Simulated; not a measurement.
Reactions of C₃H₉MgN (`C[CH](C)[Mg][NH2]`).

Gas-phase electronic energies from the program, PBE0-D4/def2-TZVP geometries. CCSD(T)/CBS is the MP2 limit (def2-TZVPP, def2-QZVPP) plus CCSD(T) − MP2 in def2-TZVPP, frozen cores. This one scheme is used for every species. Functionals use def2-TZVPP. For Ge, Mg outer-core shells are correlated without core-valence functions, which leaves a few kJ/mol of doubt a bond. Scalar relativity is left out up to krypton. Each species was taken in one conformer, which may not be the lowest.

```tsv
reaction	r2SCAN-D4 (eV)	MP2/CBS(def2) (eV)	CCSD(T)/CBS(def2) (eV)
`C[CH](C)[Mg][NH2]` + NH₃ → `[NH2][Mg][NH2]` + `CCC`	-1.09	-1.06	-1.03
`C[CH](C)[Mg][NH2]` → `[NH2][MgH]` + `C=CC`	0.95	1.11	0.98
`C[CH](C)[Mg][NH2]` + H₂O → `[NH2][Mg][OH]` + `CCC`	-1.76	-1.71	-1.66
`C[CH](C)[Mg][NH2]` + `N=CCO` → `COCC=N` + `C[CH2][Mg][NH2]`	0.51	0.58	0.51
`C[CH](C)[Mg][NH2]` + `C=NC(=N)O` → `C=N/C(O)=N\C` + `C[CH2][Mg][NH2]`	0.15	0.19	0.19
`C[CH](C)[Mg][NH2]` + `C[N](C)[Ge][F]` → `C[N](C)[Mg][NH2]` + `C[CH](C)[Ge][F]`	0.37	0.34	0.32
```

Largest T1 diagnostic: 0.015, for `C=NC(=N)O`.

Wall-clock times of runs on species here (3 to 14 atoms): PBE0-D4/def2-TZVPP single point (16 runs), 0.2 to 3.3 s each; PBE0-D4/def2-TZVP vibrational analysis (15 runs), 0.8 s to 3.3 min each. They ran on 2 to 4 threads of various AMD EPYC, Arm Neoverse and Intel Xeon processors (where recorded). Some hosts were shared, and the program was a development build.
